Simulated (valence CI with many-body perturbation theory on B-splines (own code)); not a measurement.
## Ts110+: key properties

Computed by valence CI with perturbative core correlation (CI+MBPT): five valence electrons over a frozen Dirac-Fock core [He], radial functions for each j: 9 s, 9 p, 8 d, 6 f, 3 g, 1 h, with the one-electron correlation potential Σ1, the two-electron term Σ2, the three-electron term Σ3, Breit, model QED; selected CI, second order for the rest (own B-spline code, finite nucleus).

No measured spectrum was set against this ion. As an estimate, large intervals hold to a few tenths of a per cent, small ones and those within an open d or f shell to about a per cent. Among the levels kept, up to 970 cm⁻¹ of a level comes from second order outside the variational space, and about a tenth of that is noise between levels of different J, which matters for small intervals. The start configuration was taken from a lighter ion of the sequence.

Levels are named by their leading jj configuration (3d3/2^4 stands for four electrons in 3d with j = 3/2), which in mixed levels can hold well under half, so a name can repeat and another be missing.

Rates and lifetimes use the calculated energies. Strong lines usually hold to 10 to 20 %, long lifetimes can be off by a factor of two.

(1) What is the ground level?

(2) How well does LS coupling describe the low levels?

(3) Among levels below 37524 eV, which E1 lines absorb most strongly from the ground level?

(4) Where does the other parity begin?

(5) What is the ionisation energy?

## Answers

(1) (2s^2 2p1/2^2 2p3/2) J=3/2, composition 50 % 2s²2p³ ²P° + 28 % 2s²2p³ ²D° + 22 % 2s²2p³ ⁴S°, g = 1.242.

(2) Among the lowest 20 levels the leading LS term, summed over configurations, holds 61 % on average. For single configurations the figures are 61 % in LS and 100 % in jj coupling. Terms mix most in the J = 3/2 level at 24657 eV, where the leading one holds 37 %.

(3) to (2s^2 2p1/2^2 3d5/2) J=5/2 at 0.04843 nm, f = 0.519; to (2s 2p1/2^2 2p3/2^2) J=3/2 at 0.08183 nm, f = 0.333; to (2s 2p1/2^2 2p3/2 3p1/2) J=5/2 at 0.03508 nm, f = 0.138.

(4) At (2s 2p1/2^2 2p3/2^2) J=5/2, 14926 eV.

(5) 44625 eV.

Cost: the run behind this needed 3.6 min of wall time on one thread of AMD EPYC 7R43 (Zen 3). The host was shared with other jobs.
